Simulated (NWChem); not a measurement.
```
          SMILES  formula  geometry optimised at
-  -------------  -------  ---------------------
A  ClC(Br)(Br)Br   CBr3Cl          PBE0/def2-SVP
B      FS(F)(F)F      SF4          PBE0/def2-SVP
C     C[SiH](C)C  C3H10Si          PBE0/def2-SVP
D     Br[SiH2]Br  SiH2Br2          PBE0/def2-SVP
```

Question: Rank by dipole moment, lowest first, as NWChem gives it at B3LYP/aug-cc-pVTZ.

Answer: A (0.09 D), C (0.55 D), B (0.84 D), D (1.11 D)
